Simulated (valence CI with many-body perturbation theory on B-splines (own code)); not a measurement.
**E1 line list for Rg CV**

Calculated by valence CI with perturbative core correlation (CI+MBPT): five valence electrons over a frozen Dirac-Fock core [He], a basis of 9 s, 9 p, 8 d, 6 f, 3 g, 1 h functions for each j, with the one-electron correlation potential Σ1, the two-electron term Σ2, the three-electron term Σ3, Breit, model QED; selected CI, second order for the rest (own B-spline code, finite nucleus).

No measured spectrum was set against this ion. As an estimate, large intervals hold to a few tenths of a per cent, small ones and those within an open d or f shell to about a per cent. Among the levels kept, up to 1800 cm⁻¹ of a level comes from second order outside the variational space, and about a tenth of that is noise between levels of different J, which matters for small intervals. The start configuration was taken from a lighter ion of the sequence.

Lines 151 to 200 of 300 in falling wavelength, among levels below 270260 × 10³ cm⁻¹, chosen from the strongest by gf and those to the six lowest levels. Wavelengths and rates use the calculated energies. Electric multipoles are in the length gauge, E1 and E2 with the static RPA response of the core. Weak lines are less certain than strong ones. Lines between different terms over intervals too small for the method are left out, as are lines whose strength nearly cancels.

Levels are named by their leading jj configuration (3d3/2^4 stands for four electrons in 3d with j = 3/2), which in mixed levels can hold well under half, so a name can repeat and another be missing. Letters in brackets count levels of one name in rising energy.

```
λ vac (Å)                               Upper                       Lower   A (s⁻¹)  S (a.u.) with core polarisation  S without
    1.078          (2s^2 2p1/2^2 3d3/2) J=3/2  (2s^2 2p1/2 2p3/2^2) J=1/2  4.12e+09                         1.02e-08   1.02e-08
    1.074             (2p1/2^2 2p3/2^3) J=3/2  (2s 2p1/2^2 2p3/2^2) J=5/2  4.36e+14                         1.07e-03   1.07e-03
    1.068          (2s^2 2p1/2^2 3d3/2) J=3/2  (2s^2 2p1/2 2p3/2^2) J=5/2  5.72e+09                         1.38e-08   1.38e-08
    1.067          (2s^2 2p1/2^2 3d3/2) J=3/2  (2s^2 2p1/2 2p3/2^2) J=3/2  1.83e+10                         4.39e-08   4.40e-08
    1.013          (2s^2 2p1/2^2 3d5/2) J=5/2  (2s^2 2p1/2 2p3/2^2) J=5/2  2.52e+09                         7.74e-09   7.75e-09
    1.012          (2s^2 2p1/2^2 3d5/2) J=5/2  (2s^2 2p1/2 2p3/2^2) J=3/2  1.10e+09                         3.39e-09   3.38e-09
   0.8771          (2s^2 2p1/2^2 5p1/2) J=1/2     (2s^2 2p1/2^2 3s) J=1/2  3.12e+14                         2.08e-04   2.08e-04
   0.7205          (2s^2 2p1/2^2 4p1/2) J=1/2  (2s 2p1/2^2 2p3/2^2) J=1/2  1.26e+11                         4.67e-08   4.67e-08
   0.6953             (2s^2 2p1/2^2 4s) J=1/2  (2s^2 2p1/2 2p3/2^2) J=1/2  5.17e+10                         1.72e-08   1.72e-08
   0.6904             (2s^2 2p1/2^2 4s) J=1/2  (2s^2 2p1/2 2p3/2^2) J=3/2  1.29e+11                         4.20e-08   4.20e-08
   0.6831      (2s^2 2p1/2 2p3/2 3p1/2) J=1/2  (2s 2p1/2^2 2p3/2^2) J=1/2  1.21e+11                         3.81e-08   3.80e-08
   0.6830  (2s^2 2p1/2 2p3/2 3p1/2) J=3/2 [a]  (2s 2p1/2^2 2p3/2^2) J=1/2  2.96e+11                         1.86e-07   1.86e-07
   0.6786  (2s^2 2p1/2 2p3/2 3p1/2) J=3/2 [b]  (2s 2p1/2^2 2p3/2^2) J=1/2  5.43e+12                         3.35e-06   3.35e-06
   0.6756  (2s^2 2p1/2 2p3/2 3p1/2) J=3/2 [a]  (2s 2p1/2^2 2p3/2^2) J=5/2  3.96e+11                         2.41e-07   2.41e-07
   0.6754      (2s^2 2p1/2 2p3/2 3p1/2) J=5/2  (2s 2p1/2^2 2p3/2^2) J=5/2  8.69e+11                         7.93e-07   7.92e-07
   0.6712  (2s^2 2p1/2 2p3/2 3p1/2) J=3/2 [b]  (2s 2p1/2^2 2p3/2^2) J=5/2  6.92e+12                         4.13e-06   4.13e-06
   0.6704          (2s^2 2p1/2^2 4p3/2) J=3/2  (2s 2p1/2^2 2p3/2^2) J=1/2  4.31e+13                         2.56e-05   2.56e-05
   0.6693         (2s 2p1/2^2 2p3/2 3s) J=5/2  (2s 2p1/2^2 2p3/2^2) J=3/2  6.76e+13                         6.00e-05   6.00e-05
   0.6669     (2s 2p1/2^2 2p3/2 3s) J=3/2 [a]  (2s 2p1/2^2 2p3/2^2) J=3/2  1.32e+14                         7.72e-05   7.72e-05
   0.6668     (2s 2p1/2^2 2p3/2 3s) J=3/2 [a]  (2s 2p1/2^2 2p3/2^2) J=1/2  6.41e+14                         3.75e-04   3.75e-04
   0.6642     (2s^2 2p1/2 2p3/2 3s) J=3/2 [a]  (2s^2 2p1/2 2p3/2^2) J=1/2  2.72e+12                         1.57e-06   1.57e-06
   0.6635         (2s^2 2p1/2 2p3/2 3s) J=1/2  (2s^2 2p1/2 2p3/2^2) J=1/2  6.99e+14                         2.01e-04   2.01e-04
   0.6633          (2s^2 2p1/2^2 4p3/2) J=3/2  (2s 2p1/2^2 2p3/2^2) J=5/2  9.63e+13                         5.55e-05   5.54e-05
   0.6632     (2s^2 2p1/2 2p3/2 3s) J=3/2 [b]  (2s^2 2p1/2 2p3/2^2) J=1/2  6.95e+14                         4.00e-04   4.00e-04
   0.6628         (2s 2p1/2^2 2p3/2 3s) J=1/2  (2s 2p1/2^2 2p3/2^2) J=3/2  1.74e+15                         4.99e-04   4.99e-04
   0.6627         (2s 2p1/2^2 2p3/2 3s) J=1/2  (2s 2p1/2^2 2p3/2^2) J=1/2  7.10e+14                         2.04e-04   2.04e-04
   0.6620         (2s 2p1/2^2 2p3/2 3s) J=5/2  (2s 2p1/2^2 2p3/2^2) J=5/2  9.82e+14                         8.44e-04   8.43e-04
   0.6619     (2s 2p1/2^2 2p3/2 3s) J=3/2 [b]  (2s 2p1/2^2 2p3/2^2) J=3/2  9.36e+14                         5.36e-04   5.35e-04
   0.6618     (2s 2p1/2^2 2p3/2 3s) J=3/2 [b]  (2s 2p1/2^2 2p3/2^2) J=1/2  7.17e+10                         4.10e-08   4.10e-08
   0.6617             (2s^2 2p1/2^2 3s) J=1/2  (2s^2 2p1/2^2 2p3/2) J=3/2  2.08e+15                         5.94e-04   5.94e-04
   0.6602     (2s^2 2p1/2 2p3/2 3s) J=3/2 [a]  (2s^2 2p1/2 2p3/2^2) J=5/2  1.62e+14                         9.20e-05   9.20e-05
   0.6598         (2s^2 2p1/2 2p3/2 3s) J=5/2  (2s^2 2p1/2 2p3/2^2) J=5/2  9.78e+14                         8.32e-04   8.32e-04
   0.6597     (2s^2 2p1/2 2p3/2 3s) J=3/2 [a]  (2s^2 2p1/2 2p3/2^2) J=3/2  8.93e+14                         5.06e-04   5.06e-04
   0.6597     (2s 2p1/2^2 2p3/2 3s) J=3/2 [a]  (2s 2p1/2^2 2p3/2^2) J=5/2  1.49e+15                         8.43e-04   8.42e-04
   0.6594         (2s^2 2p1/2 2p3/2 3s) J=5/2  (2s^2 2p1/2 2p3/2^2) J=3/2  6.96e+13                         5.91e-05   5.91e-05
   0.6592     (2s^2 2p1/2 2p3/2 3s) J=3/2 [b]  (2s^2 2p1/2 2p3/2^2) J=5/2  1.51e+15                         8.56e-04   8.56e-04
   0.6591         (2s^2 2p1/2 2p3/2 3s) J=1/2  (2s^2 2p1/2 2p3/2^2) J=3/2  1.74e+15                         4.92e-04   4.92e-04
   0.6588     (2s^2 2p1/2 2p3/2 3s) J=3/2 [b]  (2s^2 2p1/2 2p3/2^2) J=3/2  2.30e+14                         1.30e-04   1.30e-04
   0.6548     (2s 2p1/2^2 2p3/2 3s) J=3/2 [b]  (2s 2p1/2^2 2p3/2^2) J=5/2  9.85e+13                         5.46e-05   5.46e-05
   0.6511          (2s^2 2p1/2^2 4f5/2) J=5/2  (2s 2p1/2^2 2p3/2^2) J=5/2  4.73e+10                         3.86e-08   3.86e-08
   0.6469          (2s^2 2p1/2^2 4f7/2) J=7/2  (2s 2p1/2^2 2p3/2^2) J=5/2  3.47e+11                         3.71e-07   3.71e-07
   0.6441          (2s^2 2p1/2^2 4d3/2) J=3/2  (2s^2 2p1/2 2p3/2^2) J=1/2  6.77e+10                         3.57e-08   3.57e-08
   0.6404          (2s^2 2p1/2^2 4d3/2) J=3/2  (2s^2 2p1/2 2p3/2^2) J=5/2  5.81e+10                         3.01e-08   3.01e-08
   0.6400          (2s^2 2p1/2^2 4d3/2) J=3/2  (2s^2 2p1/2 2p3/2^2) J=3/2  1.00e+10                         5.19e-09   5.19e-09
   0.6381  (2s 2p1/2^2 2p3/2 3p1/2) J=3/2 [a]  (2s^2 2p1/2 2p3/2^2) J=1/2  1.93e+11                         9.92e-08   9.92e-08
   0.6346      (2s 2p1/2^2 2p3/2 3p1/2) J=5/2  (2s^2 2p1/2 2p3/2^2) J=5/2  6.20e+11                         4.70e-07   4.69e-07
   0.6344  (2s 2p1/2^2 2p3/2 3p1/2) J=3/2 [a]  (2s^2 2p1/2 2p3/2^2) J=5/2  6.98e+10                         3.52e-08   3.51e-08
   0.6342      (2s 2p1/2^2 2p3/2 3p1/2) J=5/2  (2s^2 2p1/2 2p3/2^2) J=3/2  7.21e+10                         5.45e-08   5.45e-08
   0.6340  (2s 2p1/2^2 2p3/2 3p1/2) J=3/2 [a]  (2s^2 2p1/2 2p3/2^2) J=3/2  2.72e+12                         1.37e-06   1.37e-06
   0.6329      (2s 2p1/2^2 2p3/2 3p1/2) J=1/2  (2s^2 2p1/2 2p3/2^2) J=1/2  2.34e+11                         5.86e-08   5.86e-08
```

The calculation behind this took 2.4 min of wall time on one thread of Arm Neoverse V2. The host was shared, so the time is rough.
